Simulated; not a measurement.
The numbers below are computed, except where a source is named.
Species: Rn2+. Configuration: [Xe] 4f14 5d10 6s1 6p5 (not the ground configuration). Code: a radial shooting solver on a logarithmic mesh with Libxc functionals. Model: scalar-relativistic Kohn-Sham, PBEsol, spin-polarised, spherical densities, finite nucleus; open shells are filled with parallel spins first (spin-orbit coupling, left out, can overturn this in heavy ions); Fermi nuclear charge, rms radius 5.6915 fm.

Unscreened Slater integrals over Kohn-Sham orbitals (eV). They are taken over the spin-up orbitals.

integral,value
"F0(6p,6p)",11.101
"F2(6p,6p)",6.0971
"F0(6p,6s)",12.120
"G1(6p,6s)",7.6086
"F0(6p,5d)",13.540
"F2(6p,5d)",4.4703
"G1(6p,5d)",1.5219
"G3(6p,5d)",1.3777
"F0(6p,5p)",13.885
"F2(6p,5p)",3.6370
"G0(6p,5p)",0.62725
"G2(6p,5p)",0.85847
"F0(6s,6s)",13.642
"F0(6s,5d)",16.068
"G2(6s,5d)",3.0794
"F0(6s,5p)",16.635
"G1(6s,5p)",1.3815
"F0(5d,5d)",22.844
"F2(5d,5d)",12.065
"F4(5d,5d)",8.1431
"F0(5d,5p)",25.010
"F2(5d,5p)",12.897
"G1(5d,5p)",15.918
"G3(5d,5p)",9.9782
"F0(5p,5p)",28.084
"F2(5p,5p)",15.167

Derived for the open shells (J is the average intra-shell exchange parameter used in DFT+U). 6p: J = F2/5 = 1.219 eV.

Timing: the calculation behind this took 0.31 s of wall time on one thread (processor not recorded).
